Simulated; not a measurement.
H2Si2, SMILES `[Si]=[SiH2]` (charge 0, multiplicity 3).

Cartesian coordinates (Å):
```xyz
4

Si     2.1614    -0.0532     0.0115
Si    -0.1217     0.0030    -0.0006
H     -1.0490    -1.1646    -0.0053
H     -0.9906     1.2148    -0.0056
```
Charge 0, spin multiplicity 3.

Q: Give the CASSCF energy and the corrected energy for frozen-core fic-MRCISD+Q@CASSCF(2e,2o)/cc-pVTZ // B3LYP-D3(BJ)/def2-TZVP run with an electronic-structure code.

A: 
A triplet with two electrons in two orbitals is a single configuration, so the natural occupations are 1.00, 1.00 by construction and the CASSCF energy equals the ROHF energy, -578.9490 Ha. The corrected energy comes out as -579.1852 Ha. The weight of the reference is 0.883.
